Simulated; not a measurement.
Problem. Species: At4+. Configuration: [Hg] 6p1 (the NIST ground configuration). All-electron calculation, Dirac Kohn-Sham, PBE, spin-unpolarised, spherical densities, finite nucleus; open shells fill j = l - 1/2 first; Fermi nuclear charge, rms radius 5.5391 fm. Program: a radial shooting solver on a logarithmic mesh with Libxc functionals. Some entries of the table are withheld. Estimate them.

| orbital | occ. | eigenvalue (Ry) | <r^2> (bohr^2) |
|---|---|---|---|
| 1s1/2 | 2 | -7034.822 | 0.0003254 |
| 2s1/2 | 2 | -1276.765 | 0.004856 |
| 2p1/2 | 2 | -1228.604 | (1) |
| 2p3/2 | 4 | -1037.527 | (2) |
| 3s1/2 | 2 | (3) | 0.03142 |
| 3p1/2 | 2 | (4) | 0.02844 |
| 3p3/2 | 4 | (5) | 0.03470 |
| 3d3/2 | 4 | -212.7536 | 0.02633 |
| 3d5/2 | 6 | -203.6947 | 0.02801 |
| 4s1/2 | 2 | -76.24884 | 0.1490 |
| 4p1/2 | 2 | -66.57978 | 0.1503 |
| 4p3/2 | 4 | -55.82258 | 0.1802 |
| 4d3/2 | 4 | -40.09120 | 0.1846 |
| 4d5/2 | 6 | -38.08468 | 0.1947 |
| 4f5/2 | 6 | -17.58701 | 0.2043 |
| 4f7/2 | 8 | -17.10947 | 0.2100 |
| 5s1/2 | 2 | -16.70589 | 0.6972 |
| 5p1/2 | 2 | (6) | 0.7828 |
| 5p3/2 | 4 | (7) | 0.9498 |
| 5d3/2 | 4 | -6.10522 | 1.358 |
| 5d5/2 | 6 | -5.81211 | 1.444 |
| 6s1/2 | 2 | -4.21817 | 3.671 |
| 6p1/2 | 1 | -3.31795 | 4.652 |
| 6p3/2 | 0 | -2.97737 | 5.570 |
| 6d3/2 | 0 | -1.87812 | 9.693 |
| 6d5/2 | 0 | -1.83946 | 10.10 |
| 7s1/2 | 0 | -1.78727 | 14.78 |
| 5f5/2 | 0 | -1.63678 | 6.384 |
| 5f7/2 | 0 | -1.62385 | 6.541 |

Solution. 
(1) 2p1/2 <r^2> (bohr^2): 0.003395
(2) 2p3/2 <r^2> (bohr^2): 0.004571
(3) 3s1/2 eigenvalue (Ry): -313.8022
(4) 3p1/2 eigenvalue (Ry): -291.8336
(5) 3p3/2 eigenvalue (Ry): -248.7600
(6) 5p1/2 eigenvalue (Ry): -13.24604
(7) 5p3/2 eigenvalue (Ry): -11.05102

Cost: the run behind this needed 0.21 s (wall time) on one thread (processor not recorded).
